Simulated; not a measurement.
Fm4+, configuration [Rn] 5f10. All-electron calculation, scalar-relativistic Kohn-Sham, SCAN, spin-polarised, spherical densities, finite nucleus; open shells are filled with parallel spins first (spin-orbit coupling, left out, can overturn this in heavy ions); meta-GGA in the generalised Kohn-Sham scheme; Fermi nuclear charge, rms radius 5.89 fm (estimated from 0.836 A^(1/3) + 0.57 fm). Program: a radial shooting solver on a logarithmic mesh with Libxc functionals.

Local quantities along the radius. ELF = 1/(1 + alpha^2) is the electron localisation function; alpha = (tau - tau_W)/tau_unif compares the Pauli kinetic energy density with that of the uniform gas (summed over spins); s = |grad rho|/(2 (3 pi^2)^(1/3) rho^(4/3)) is the reduced gradient. tau is taken from the large components.

r (bohr)     ELF    alpha       s
0.0005021  1.000  0.01426   1.348
0.0005799  1.000  0.01509   1.246
0.0006697  1.000  0.01605   1.154
0.0007797  1.000  0.01725   1.067
0.0009004  1.000  0.01861  0.9952
0.00104    1.000  0.02022  0.9317
0.001201   1.000  0.02216  0.8765
0.001387   0.999  0.02452  0.8289
0.001602   0.999  0.02743  0.7887
0.001865   0.999  0.03129  0.7537
0.002154   0.999  0.03596  0.7273
0.002487   0.998  0.04197  0.7071
0.002872   0.998  0.04986  0.6931
0.003317   0.996  0.06042  0.6850
0.003831   0.994  0.07484  0.6829
0.00446    0.991  0.09635  0.6870
0.005151   0.984   0.1258  0.6967
0.005948   0.972   0.1689  0.7114
0.00687    0.948   0.2334  0.7297
0.007934   0.901   0.3306  0.7485
0.009163   0.815   0.4766  0.7619
0.01067    0.671   0.6998  0.7582
0.01232    0.513   0.9745  0.7229
0.01423    0.390    1.249  0.6449
0.01643    0.337    1.402  0.5282
0.01898    0.358    1.340  0.4051
0.02209    0.453    1.100  0.3132
0.02551    0.581   0.8496  0.2822
0.02946    0.689   0.6711  0.2985
0.03403    0.744   0.5867  0.3448
0.0393     0.736   0.5982  0.4047
0.04538    0.657   0.7228  0.4590
0.05283    0.500    1.001  0.4738
0.06102    0.373    1.295  0.4083
0.07047    0.359    1.336  0.2860
0.08138    0.467    1.069  0.2037
0.09398    0.619   0.7842  0.2131
0.1085     0.699   0.6560  0.2875
0.1264     0.660   0.7181  0.3883
0.1459     0.491    1.019  0.4424
0.1685     0.334    1.413  0.3654
0.1946     0.361    1.331  0.2048
0.2248     0.546   0.9121  0.1570
0.2617     0.696   0.6612  0.2419
0.3022     0.701   0.6527  0.3740
0.349      0.568   0.8729  0.5067
0.4031     0.358    1.339  0.5324
0.4655     0.305    1.509  0.3728
0.5376     0.465    1.073  0.2502
0.6259     0.633   0.7620  0.2916
0.7228     0.624   0.7762  0.3925
0.8347     0.524   0.9528  0.4710
0.964      0.450    1.107  0.4976
1.113      0.453    1.099  0.5078
1.286      0.510   0.9795  0.5597
1.497      0.560   0.8858  0.7022
1.729      0.535   0.9316  0.9463
1.996      0.425    1.163   1.346
2.306      0.250    1.732   2.037
2.663      0.092    3.139   3.281
3.075      0.020    6.940   5.685
3.58       0.002    20.33   11.15
4.135      0.000    72.33   23.33
4.775      0.000    336.8   54.56

On this mesh the ELF has minima near r = 0.016, 0.070, 0.17, 0.47, 0.96 bohr, which separate the shells, and maxima near 0.034 (0.74), 0.11 (0.70), 0.30 (0.70), 0.63 (0.63), 1.5 (0.56).

The run behind this took 0.41 s on one thread (processor not recorded).
